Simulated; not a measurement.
C₆H₇O (SMILES [OH2+]c1ccccc1), charge +1, singlet, at a GFN2-xTB geometry; WB97X/3-21G.

A correct input:

The program was given this input:
Input:
```yaml
crystal:
  periodic: [false, false, false]
  atoms:
    - {symbol: O, position_ang: [2.27757617, -0.23424766, 0.28615098]}
    - {symbol: C, position_ang: [0.82176425, -0.08647593, 0.08668487]}
    - {symbol: C, position_ang: [0.31686116, 1.17905325, -0.12066387]}
    - {symbol: C, position_ang: [-1.05765118, 1.31447992, -0.25361627]}
    - {symbol: C, position_ang: [-1.87756067, 0.19965871, -0.18047056]}
    - {symbol: C, position_ang: [-1.33706478, -1.05940142, 0.02703842]}
    - {symbol: C, position_ang: [0.03501077, -1.21553088, 0.16243842]}
    - {symbol: H, position_ang: [2.57745255, -1.12855870, 0.01487677]}
    - {symbol: H, position_ang: [2.76684914, 0.48054347, -0.17536107]}
    - {symbol: H, position_ang: [0.96290753, 2.04205751, -0.17017017]}
    - {symbol: H, position_ang: [-1.47975444, 2.29307719, -0.41500546]}
    - {symbol: H, position_ang: [-2.94457684, 0.31276722, -0.28605458]}
    - {symbol: H, position_ang: [-1.97628940, -1.92545432, 0.08373498]}
    - {symbol: H, position_ang: [0.46464481, -2.19115289, 0.33030570]}
basis:
  gaussian:
    orbitals: 3-21G.json
hamiltonian:
  xc: {name: wB97X}
total_charge: 1
```
The basis file holds 3-21G in the JSON format of the Basis Set Exchange.

It converges to -305.99124 Eh.

Edit:
```diff
 total_charge: 1
+magnetization: {spin_polarized: true, initial_magnetization: 1}
```

### Question
What happens when this is run?

### Answer
initial_magnetization was given the multiplicity, not the unpaired electrons. The program stops before any SCF cycle: `Error: a molecule whose nuclei and cores have a total charge of 51 cannot have a net charge of 1 together with 1 unpaired electrons`.

Edit:
```diff
 total_charge: 1
+accuracy: tight
```

### Question
What does the program do after this edit?

### Answer
accuracy has a value that isn't offered. The program stops before any SCF cycle: `Error: YAML parse error: error: line 24 column 1: unknown variant 'tight', expected one of low, medium, high`.

Edit:
```diff
   atoms:
-    - {symbol: O, position_ang: [2.27757617, -0.23424766, 0.28615098]}
+    - {symbol: O, position: [2.27757617, -0.23424766, 0.28615098]}
```

### Question
Predict the outcome of the edited job.

### Answer
position was typed without its unit. The program stops before any SCF cycle: `Error: invalid value for 'crystal.atoms': an atom of a molecule in open space has symbol and position_ang alone`.
